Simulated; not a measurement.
Species: Gd II. Configuration: [Xe] 4f7 5d1 6s1. All-electron calculation, Dirac Kohn-Sham, PBE, spin-unpolarised, spherical densities, point nucleus; open shells are shared between the two j in proportion to 2j + 1. Program: a radial shooting solver on a logarithmic mesh with Libxc functionals.

Radial electron density D(r) = 4 pi r^2 rho(r):

```
   r/bohr * D(r) (the largest magnitude, 113, reaches the edge; | marks zero)
 0.003112 |           *
 0.004217 |                *
 0.005715 |                       *
 0.007746 |                               *
   0.0105 |                                      *
  0.01423 |                                          *
  0.01928 |                                        *
  0.02613 |                                     *
   0.0357 |                                      *
  0.04838 |                                               *
  0.06557 |                                                      *
  0.08887 |                                                *
   0.1204 |                                        *
   0.1632 |                                              *
   0.2212 |                                            *
   0.2998 |                         *
   0.4096 |                    *
   0.5551 |                       *
   0.7523 |              *
     1.02 |      *
    1.382 |    *
    1.873 | *
    2.538 |*
     3.44 *
    4.699 *
    6.369 *
    8.632 *
```

D(r) has 4 maxima, at r = 0.0153, 0.0677, 0.189, 0.517 bohr, and minima at 0.0295, 0.123, 0.372 bohr, inside which lie 2.02, 11.15, 29.38 electrons.

Cost: the run behind this took 0.21 s on one thread (processor not recorded).
